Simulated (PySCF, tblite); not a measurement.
Isomers of C6H6ClSi (doublet state), one GFN2-xTB conformer each. Single-point energies are computed at B3LYP/pcH-1 (PySCF, gas phase, no added dispersion term), electronic only. GFN2-xTB treats the open shell by occupation alone, and not every SCF solution was tested for stability.

**Question.** Rank them by B3LYP/pcH-1 energy, lowest first (kJ/mol).
A. `[SiH2]c1ccccc1Cl` [radical]
B. `[SiH2]c1cccc(Cl)c1` [radical]

**Answer.** B (0.0), A (4.6).

Neighbours under 21 kJ/mol apart ([SiH2]c1cccc(Cl)c1 and [SiH2]c1ccccc1Cl) can change places with a better method, another conformer or zero-point energy. GFN2-xTB itself gives, in the same order: 7.1, 0.0. GFN2-xTB puts [SiH2]c1ccccc1Cl lowest instead.

**Question.** What happens when harmonic zero-point energies from GFN2-xTB frequencies are added?

**Answer.** 
| SMILES | ZPE (kJ/mol) | electronic (kJ/mol) | with ZPE (kJ/mol) |
| --- | --- | --- | --- |
| [SiH2]c1cccc(Cl)c1 | 242.7 | 0.0 | 0.0 |
| [SiH2]c1ccccc1Cl | 243.2 | 4.6 | 5.0 |

The zero-point energies span 0.5 kJ/mol. The order is unchanged.

**Question.** As an exercise, what shares would exp(−E/RT) give at 2000 K from these electronic energies alone (no entropy, no degeneracies)?

**Answer.** RT = 16.629 kJ/mol: [SiH2]c1cccc(Cl)c1 56.8 %, [SiH2]c1ccccc1Cl 43.2 %.

Wall time of the runs with 14 atoms in the input: PySCF (2 runs), 42 s to 1.9 min each. They ran on one thread of AMD EPYC 9R45 or Arm Neoverse V2. Each time covers all that its run computed. The hosts were shared with other jobs, which can slow a run.
